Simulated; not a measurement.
Values are calculated unless marked as measured or tabulated.
Md II, configuration [Rn] 5f13 7s1.

Level of theory: scalar-relativistic Kohn-Sham, PBE, spin-unpolarised, spherical densities, point nucleus (a radial shooting solver on a logarithmic mesh with Libxc functionals).

Energy parts (hartree):
part                       energy
total                 -35653.7553
kinetic                44093.5891
electron-nucleus      -92247.8130
Hartree                13061.8226
exchange-correlation    -561.3539

Orbitals (lengths in bohr, moments of r in powers of bohr; r(90%) holds 90 % of the orbital's charge):
orbital	occ.	eigenvalue (hartree)	<r^4>	r(90%)
1s	2	-5391.114	1.158e-07	0.0221
2s	2	-1046.151	0.00001511	0.0776
2p	6	-834.2577	0.00001547	0.0779
3s	2	-271.8298	0.0005323	0.188
3p	6	-214.3273	0.0006938	0.202
3d	10	-172.0744	0.0005441	0.190
4s	2	-72.98192	0.01028	0.392
4p	6	-54.30902	0.01517	0.433
4d	10	-38.20615	0.01860	0.457
4f	14	-22.02566	0.01866	0.459
5s	2	-16.98533	0.1655	0.782
5p	6	-10.99072	0.2857	0.897
5d	10	-5.45402	0.5491	1.06
5f	13	-0.45249	5.186	1.75
6s	2	-2.53505	4.113	1.75
6p	6	-1.18354	12.38	2.31
7s	1	-0.35573	273.3	5.03

The highest occupied level is 7s at -9.680 eV. For comparison, the ionisation energy in NIST's Atomic Spectra Database is 12.4 eV (semi-empirical). In exact Kohn-Sham theory the highest level is minus the ionisation energy, but local and semilocal functionals leave it too shallow, through self-interaction and a potential that decays too fast; potentials with the right tail come closer.

Beside tabulated values, note that spin-unpolarised runs miss the spin-polarisation part of the exchange energy of open shells, and scalar-relativistic runs lack spin-orbit coupling.

Cost: the run behind this took 0.15 s of wall time on one thread (processor not recorded).
